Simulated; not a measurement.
Values are calculated unless marked as measured or tabulated.
Bh, configuration [Rn] 5f14 6d5 7s2.

Code: a radial shooting solver on a logarithmic mesh with Libxc functionals. Model: non-relativistic Kohn-Sham, PBE, spin-polarised, spherical densities, point nucleus; open shells are filled with parallel spins first (spin-orbit coupling, left out, can overturn this in heavy ions); relativity is left out, which matters for an element this heavy.

Energy parts (hartree):
| part | energy |
|---|---|
| total | -36739.4123 |
| kinetic | 36733.1022 |
| electron-nucleus | -87144.9928 |
| Hartree | 14230.6945 |
| exchange-correlation | -558.2162 |

Orbitals (lengths in bohr, moments of r in powers of bohr; <r^-3> diverges for s and p1/2; r(max) is where P^2 peaks; r(90%) holds 90 % of the orbital's charge):
\begin{tabular}{lrrrrrr}
orbital & occ. & eigenvalue (hartree) & <r^2> & r(max) & r(90%) & <r^-3> \\ \hline
1s down & 1 & -5051.926 & 0.0002662 & 0.009379 & 0.0251 & - \\
1s up & 1 & -5051.926 & 0.0002662 & 0.009379 & 0.0251 & - \\
2s up & 1 & -903.5054 & 0.004041 & 0.05054 & 0.0899 & - \\
2s down & 1 & -903.4997 & 0.004041 & 0.05054 & 0.0899 & - \\
2p up & 3 & -878.5684 & 0.002955 & 0.03904 & 0.0796 & 45090 \\
2p down & 3 & -878.5640 & 0.002955 & 0.03904 & 0.0796 & 45090 \\
3s up & 1 & -239.3542 & 0.02380 & 0.1353 & 0.210 & - \\
3s down & 1 & -239.3522 & 0.02380 & 0.1353 & 0.210 & - \\
3p up & 3 & -226.7359 & 0.02155 & 0.1264 & 0.203 & 10540 \\
3p down & 3 & -226.7341 & 0.02155 & 0.1264 & 0.203 & 10540 \\
3d up & 5 & -203.1494 & 0.01607 & 0.09787 & 0.181 & 1951 \\
3d down & 5 & -203.1461 & 0.01607 & 0.09787 & 0.181 & 1951 \\
4s up & 1 & -65.45022 & 0.1014 & 0.2894 & 0.426 & - \\
4s down & 1 & -65.44711 & 0.1014 & 0.2894 & 0.426 & - \\
4p up & 3 & -59.31170 & 0.1003 & 0.2850 & 0.427 & 2930 \\
4p down & 3 & -59.30828 & 0.1003 & 0.2850 & 0.427 & 2930 \\
4d up & 5 & -47.78386 & 0.09596 & 0.2709 & 0.424 & 508.1 \\
4d down & 5 & -47.77959 & 0.09596 & 0.2709 & 0.424 & 508.1 \\
4f up & 7 & -31.57225 & 0.08307 & 0.2234 & 0.408 & 141.7 \\
4f down & 7 & -31.56822 & 0.08306 & 0.2234 & 0.408 & 141.7 \\
5s up & 1 & -15.10498 & 0.3956 & 0.5723 & 0.836 & - \\
5s down & 1 & -15.09734 & 0.3956 & 0.5723 & 0.836 & - \\
5p up & 3 & -12.49120 & 0.4199 & 0.5827 & 0.866 & 791.5 \\
5p down & 3 & -12.48371 & 0.4198 & 0.5828 & 0.866 & 791.1 \\
5d up & 5 & -7.77947 & 0.4844 & 0.6062 & 0.943 & 120.5 \\
5d down & 5 & -7.77135 & 0.4838 & 0.6063 & 0.942 & 120.5 \\
6s up & 1 & -2.23658 & 1.901 & 1.195 & 1.85 & - \\
6s down & 1 & -2.15744 & 1.870 & 1.187 & 1.83 & - \\
5f up & 7 & -1.92069 & 0.7316 & 0.6642 & 1.20 & 23.09 \\
5f down & 7 & -1.90360 & 0.7213 & 0.6640 & 1.19 & 23.27 \\
6p up & 3 & -1.45333 & 2.329 & 1.286 & 2.07 & 129.7 \\
6p down & 3 & -1.36133 & 2.295 & 1.276 & 2.05 & 134.3 \\
6d up & 5 & -0.30815 & 4.745 & 1.614 & 3.08 & 10.66 \\
6d down & 0 & -0.20682 & 5.298 & 1.603 & 3.30 & 10.31 \\
7s up & 1 & -0.18007 & 14.93 & 3.070 & 5.34 & - \\
7s down & 1 & -0.13951 & 17.86 & 3.292 & 5.89 & - \\
\end{tabular}

The highest occupied level is 7s down at -3.796 eV. The configuration is held as typed, so some empty levels lie below it. The electron density at the nucleus is 8.887e+05 e/bohr^3. Summed over all electrons, <r^2> = 95.77 bohr^2, which gives a Langevin (diamagnetic) susceptibility term of -75.9 x 10^-6 cm^3/mol. The spin density at the nucleus is -0.557 e/bohr^3 (1s -0.026, 2s -0.127, 3s -0.172, 4s 0.007, 5s 0.447, 6s -4.955, 7s 4.269). Spin moment in Bohr magnetons: 5. The density falls to 0.001 e/bohr^3 at r = 5.05 bohr. Virial ratio -V/T = 2.00017.

The run behind this took 0.66 s of wall time on one thread (processor not recorded).
